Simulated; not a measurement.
Calculation: PBE-D3(BJ)/def2-SVP. No frequencies were computed at this level; a stability line speaks of the orbitals, not of the geometry.

Input:
```yaml
crystal:
  periodic: [false, false, false]
  atoms:
    - { symbol: Au, position_ang: [-0.011319, -0.061953, -0.039452] }
    - { symbol: O, position_ang: [0.393586, 1.802823, 1.128339] }
    - { symbol: H, position_ang: [0.21576, 1.657567, 2.063012] }
    - { symbol: H, position_ang: [-0.166646, 2.520862, 0.81706] }
    - { symbol: Cl, position_ang: [-0.401251, -1.918358, -1.206039] }
basis:
  gaussian: { orbitals: def2-svp }
hamiltonian:
  xc: pbe
  dispersion: d3bj
relax:
  max_steps: 150
```

Output:

```
WARN dft: RAYON_NUM_THREADS=2 ignored (pool sized by the plan → 2); use --threads N
Functional definition: PBE
774 factors; their error is unknown
mean field evaluation 1: about -18281.2108 eV, gradient 4.7e1 eV
mean field evaluation 2: about -18270.2393 eV, gradient 8.9e1 eV
mean field evaluation 4: about -18285.1750 eV, gradient 4.5e0 eV
mean field evaluation 8: about -18285.2074 eV, gradient 9.6e-2 eV
mean field evaluation 16: about -18285.2074 eV, gradient 5.1e-5 eV
mean field -18285.20740381 eV, -671.9689779313 hartree, gradient 5.1e-5 eV, S^2 0.000000; 0 other end points of the search recorded, 0 dependent functions left out
reference -18285.20744060 eV, -671.9689792834 hartree; 23, 23 occupied and 51, 51 virtual orbitals, 774 factors
relax step   1: F+E_penalty+E_count = -18285.29161046 eV  Δ(F+E_penalty+E_count) = +0.000e0 eV  max|allowed force component| = 8.407e-1 eV/Å  Δτ_max = 0.0000 Å  (26 SCF iters, accepted)
these checks for a lower state are left out or cut short: starts, cluster_reference, orbital_swaps, neighbouring_geometries, increment
774 factors; their error is unknown
mean field -18285.23501581 eV, -671.9699926536 hartree, gradient 7.3e-6 eV, S^2 0.000000; 0 other end points of the search recorded, 0 dependent functions left out
reference -18285.23505280 eV, -671.9699940129 hartree; 23, 23 occupied and 51, 51 virtual orbitals, 774 factors
relax step   2: F+E_penalty+E_count = -18285.31979467 eV  Δ(F+E_penalty+E_count) = -2.818e-2 eV  max|allowed force component| = 3.033e-1 eV/Å  Δτ_max = 0.0420 Å  (29 SCF iters, accepted)
these checks for a lower state are left out or cut short: starts, cluster_reference, orbital_swaps, neighbouring_geometries, increment
774 factors; their error is unknown
mean field evaluation 32: about -18285.2386 eV, gradient 2.0e-5 eV
mean field -18285.23857350 eV, -671.9701233963 hartree, gradient 2.0e-5 eV, S^2 0.000000; 0 other end points of the search recorded, 0 dependent functions left out
reference -18285.23861045 eV, -671.9701247543 hartree; 23, 23 occupied and 51, 51 virtual orbitals, 774 factors
relax step   3: F+E_penalty+E_count = -18285.32338118 eV  Δ(F+E_penalty+E_count) = -3.587e-3 eV  max|allowed force component| = 7.042e-2 eV/Å  Δτ_max = 0.0110 Å  (28 SCF iters, accepted)
these checks for a lower state are left out or cut short: starts, cluster_reference, orbital_swaps, neighbouring_geometries, increment
774 factors; their error is unknown
mean field -18285.23918795 eV, -671.9701459767 hartree, gradient 2.1e-5 eV, S^2 0.000000; 0 other end points of the search recorded, 0 dependent functions left out
reference -18285.23922488 eV, -671.9701473342 hartree; 23, 23 occupied and 51, 51 virtual orbitals, 774 factors
relax step   4: F+E_penalty+E_count = -18285.32399950 eV  Δ(F+E_penalty+E_count) = -6.183e-4 eV  max|allowed force component| = 2.369e-2 eV/Å  Δτ_max = 0.0052 Å  (28 SCF iters, accepted)
these checks for a lower state are left out or cut short: starts, cluster_reference, orbital_swaps, neighbouring_geometries, increment
774 factors; their error is unknown
mean field -18285.23925455 eV, -671.9701484245 hartree, gradient 2.0e-5 eV, S^2 0.000000; 0 other end points of the search recorded, 0 dependent functions left out
reference -18285.23929148 eV, -671.9701497814 hartree; 23, 23 occupied and 51, 51 virtual orbitals, 774 factors
relax step   5: F+E_penalty+E_count = -18285.32403756 eV  Δ(F+E_penalty+E_count) = -3.806e-5 eV  max|allowed force component| = 4.616e-3 eV/Å  Δτ_max = 0.0021 Å  (28 SCF iters, accepted)
774 factors; their error is unknown
mean field evaluation 64: about -18285.2393 eV, gradient 4.9e-5 eV
mean field -18285.23925455 eV, -671.9701484245 hartree, gradient 2.0e-5 eV, S^2 0.000000; 1 other end points of the search recorded, 0 dependent functions left out
reference -18285.23929148 eV, -671.9701497814 hartree; 23, 23 occupied and 51, 51 virtual orbitals, 774 factors
Total energy: -18285.32407449 eV, -671.9732654996 hartree
Atom 0 at     0.007949    -0.026767    -0.020986 Å, force    -0.000718    -0.000068     0.000173 eV/Å
Atom 1 at     0.422487     1.790338     1.110818 Å, force    -0.001379     0.004616     0.003622 eV/Å
Atom 2 at     0.194601     1.639362     2.050295 Å, force     0.000459    -0.001314    -0.003937 eV/Å
Atom 3 at    -0.185233     2.496849     0.812725 Å, force     0.001584    -0.003854    -0.000271 eV/Å
Atom 4 at    -0.409674    -1.898842    -1.189932 Å, force     0.000055     0.000621     0.000413 eV/Å
Dipole moment:    -0.048317     1.202361     0.847920 e Å
```

Cost: roughly 8 core-seconds.
